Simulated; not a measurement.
All-electron atom: the polonium ion Po+ in [Hg] 6p3 (the NIST ground configuration). Calculated with a radial shooting solver on a logarithmic mesh with Libxc functionals: scalar-relativistic Kohn-Sham, PBEsol, spin-unpolarised, spherical densities, point nucleus.

Unscreened Slater integrals over Kohn-Sham orbitals (cm^-1). Empty in this configuration: 7s.

integral    value
F0(6p,6p)   75720
F2(6p,6p)   41007
F0(6p,6s)   84328
G1(6p,6s)   51358
F0(6p,5d)   93699
F2(6p,5d)   28928
G1(6p,5d)   10447
G3(6p,5d)  9037.8
F0(6p,5p)   96025
F2(6p,5p)   22358
G0(6p,5p)  3701.8
G2(6p,5p)  5016.5
F0(6p,7s)   45782
G1(6p,7s)  5750.8
F0(6s,6s)   98154
F0(6s,5d)  116420
G2(6s,5d)   23177
F0(6s,5p)  120890
G1(6s,5p)  9410.0
F0(6s,7s)   47281
G0(6s,7s)  2241.8
F0(5d,5d)  168830
F2(5d,5d)   88635
F4(5d,5d)   59463
F0(5d,5p)  187140
F2(5d,5p)   95431
G1(5d,5p)  117010
G3(5d,5p)   73072
F0(5d,7s)   49366
G2(5d,7s)  2100.9
F0(5p,5p)  214220
F2(5p,5p)  115620
F0(5p,7s)   49943
G1(5p,7s)  1108.7
F0(7s,7s)   37647

Derived for the open shells (J is the average intra-shell exchange parameter used in DFT+U). 6p: J = F2/5 = 8201 cm^-1.

The run behind this took 0.24 s on one thread (processor not recorded).
